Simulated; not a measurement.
The uranium ion U87+, 5 electrons, occupied as [He] 2s2 2p1. All-electron calculation, Dirac Kohn-Sham, LDA (Slater exchange, Perdew-Zunger correlation), spin-unpolarised, spherical densities, finite nucleus; open shells fill j = l - 1/2 first; Fermi nuclear charge, rms radius 5.8571 fm. Program: a radial shooting solver on a logarithmic mesh with Libxc functionals.

Unscreened Slater integrals over Kohn-Sham orbitals (hartree). Large and small components are both included. Empty in this configuration: 2p3/2.

\begin{tabular}{lr}
integral & value \\ \hline
F0(2p1/2,2p1/2) & 20.856 \\
F0(2p1/2,2s1/2) & 18.180 \\
G1(2p1/2,2s1/2) & 8.8504 \\
F0(2p1/2,1s1/2) & 29.275 \\
G1(2p1/2,1s1/2) & 4.7160 \\
F0(2p1/2,2p3/2) & 18.568 \\
G2(2p1/2,2p3/2) & 7.6427 \\
F0(2s1/2,2s1/2) & 16.620 \\
F0(2s1/2,1s1/2) & 24.455 \\
G0(2s1/2,1s1/2) & 3.3141 \\
F0(2s1/2,2p3/2) & 16.651 \\
G1(2s1/2,2p3/2) & 9.3730 \\
F0(1s1/2,1s1/2) & 70.471 \\
F0(1s1/2,2p3/2) & 23.129 \\
G1(1s1/2,2p3/2) & 3.8355 \\
F0(2p3/2,2p3/2) & 17.006 \\
F2(2p3/2,2p3/2) & 8.1100 \\
\end{tabular}

Cost: the run behind this took 0.02 s of wall time on one thread (processor not recorded).
